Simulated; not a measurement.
Rf, 104 electrons, occupied as [Rn] 5f13 6d2 7s2 7p1 (not the ground configuration). All-electron calculation, Dirac Kohn-Sham, PBE, spin-unpolarised, spherical densities, finite nucleus; open shells fill j = l - 1/2 first; Fermi nuclear charge, rms radius 5.95 fm (estimated from 0.836 A^(1/3) + 0.57 fm). Program: a radial shooting solver on a logarithmic mesh with Libxc functionals.

Spin-orbit splittings of the eigenvalues, e(l+1/2) - e(l-1/2), with zeta = 2 splitting/(2l+1) and mean radii in bohr:

| shell | occ. | splitting (eV) | zeta (eV) | <r> j=l-1/2 | <r> j=l+1/2 |
|---|---|---|---|---|---|
| 2p | 6 | 7191 | 4794 | 0.03662 | 0.04863 |
| 3p | 6 | 1709 | 1139 | 0.1130 | 0.1344 |
| 3d | 10 | 317.5 | 127.0 | 0.1151 | 0.1211 |
| 4p | 6 | 472.0 | 314.7 | 0.2575 | 0.2977 |
| 4d | 10 | 81.68 | 32.67 | 0.2903 | 0.3016 |
| 4f | 14 | 23.21 | 6.632 | 0.2826 | 0.2879 |
| 5p | 6 | 126.6 | 84.42 | 0.5388 | 0.6216 |
| 5d | 10 | 18.56 | 7.426 | 0.6716 | 0.6988 |
| 5f | 13 | 3.100 | 0.8856 | 0.9081 | 0.9345 |
| 6p | 6 | 21.44 | 14.29 | 1.242 | 1.504 |
| 6d | 2 | 1.199 | 0.4796 | 2.324 | 2.539 |
| 7p | 1 | 1.332 | 0.8878 | 4.069 | 5.276 |

Time and hardware: the run behind this needed 0.18 s of wall time on one thread (processor not recorded).
